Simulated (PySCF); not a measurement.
Isomers of C5H13N2PSi, one GFN2-xTB conformer each. Single-point energies are computed at PBE0/pcSseg-1 (PySCF, gas phase, no added dispersion term), electronic only.

Task: Rank them by PBE0/pcSseg-1 energy, lowest first (kJ/mol).
A. `[CH3:1][SiH2:2][P:3]1[N:4]([CH3:5])[CH:6]=[CH:7][N:8]1[CH3:9]` with C1–Si2–P3–N4 -102°, Si2–P3–N4–C5 131°, P3–N4–C6–C7 -7°, C6–C7–N8–C9 -139°, Si2–P3–N8–C7 87°
B. `[CH3:1][CH2:2][C@H:3]([C:4]#[N:5])[CH2:6][NH:7][SiH2:8][PH2:9]` with C1–C2–C3–C4 -63°, C2–C3–C6–N7 -59°, C3–C6–N7–Si8 -69°, C6–N7–Si8–P9 -28°, N7–Si8–P9–H -75° and -168°
C. `[CH2:1]=[N:2][Si@:3]([NH2:4])([PH2:5])[CH:6]1[CH2:7][CH2:8][CH2:9]1` with C1–N2–Si3–N4 122°, N2–Si3–N4–H -178° and 45°, N2–Si3–P5–H 33° and -60°, N2–Si3–C6–C7 -105°, Si3–C6–C7–C8 -102°, C6–C7–C8–C9 -13°, C7–C8–C9–C6 13°, Si3–C6–C9–C8 102°

Result: C (0.0), B (13.2), A (72.0).

As drawn, the lowest has a four-membered ring, a C=N bond and an N–H bond, which the highest lacks; the highest has a C=C bond outside aromatic rings, which the lowest lacks. GFN2-xTB itself gives, in the same order: 96.3, 51.0, 0.0. GFN2-xTB puts C[SiH2]P1N(C)C=CN1C lowest instead; measured from each level's own lowest isomer, the values differ by up to 96.3 kJ/mol (C=N[Si@](N)(P)C1CCC1: 96.3 against 0.0).

Task: Which frontier levels, dipoles and rotational constants go with these structures?

Result: 
```tsv
SMILES	HOMO (eV, PBE0/pcSseg-1)	LUMO (eV)	dipole (D)	A, B, C (MHz)
C=N[Si@](N)(P)C1CCC1	-6.66	-0.62	0.91	1516, 876.2, 731.9
CC[C@H](C#N)CN[SiH2]P	-7.27	0.03	4.63	1626, 627.0, 539.4
C[SiH2]P1N(C)C=CN1C	-4.85	-0.20	1.33	1509, 971.9, 740.2
```

Cost: 3 timed runs behind this (PBE0/pcSseg-1 NMR shielding; inputs of 22 atoms) needed 58 s to 1.7 min of wall time each, on one thread of Arm Neoverse N1 or Arm Neoverse V1. The hosts were shared, so the times are rough.
